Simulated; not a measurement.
Gas-phase electronic energies from the program, PBE0-D4/def2-TZVP geometries. CBS: MP2 limit from def2 TZ/QZ plus the TZ coupled-cluster correction, frozen cores. This one scheme is used for every species. Functionals use def2-TZVPP. B3LYP here is the variant with VWN-RPA as its local correlation; programs differ in this. Each species was taken in one conformer, which may not be the lowest.

`C[SiH](N)O[SiH3]` + `C=C[SiH](O)O` → `C=C[SiH](C)O[SiH3]` + `N[SiH](O)O`  (redistribution)

```
          level  ΔE (kJ/mol)  difference from CCSD(T)/CBS
      r2SCAN-D4         -1.4                          1.3
        PBE0-D4         -1.5                          1.2
        ωB97X-V         -0.4                          2.3
        ωB97M-V         -0.3                          2.4
         B2PLYP         -0.5                          2.2
         r2SCAN         -0.9                          1.8
          B3LYP          0.2                          2.9
CCSD/def2-TZVPP         -2.0                          0.7
   HF/CBS(def2)         -1.6                          1.1
  MP2/CBS(def2)         -2.6                          0.1
    CCSD(T)/CBS         -2.7                            0
```

Largest T1 diagnostic among the species: 0.012.

CCSD(T)/CBS has its own doubt, a few kJ/mol and more with outer-core shells, so smaller differences from it don't rank the levels.

Wall times of runs on species here (9 to 16 atoms): PBE0-D4/def2-TZVPP single point (4 runs), 1.9 to 8 s each on 2 to 4 threads, plus one NVIDIA H100 GPU for 2 of the runs; PBE0-D4/def2-TZVP vibrational analysis (3 runs), 1.7 to 7.6 min each on 2 to 4 threads, plus one NVIDIA H100 GPU for one of the runs. They ran on AMD EPYC 7R13 or Arm Neoverse V2 (where recorded). Some hosts and some GPUs were shared, and the program was a development build.
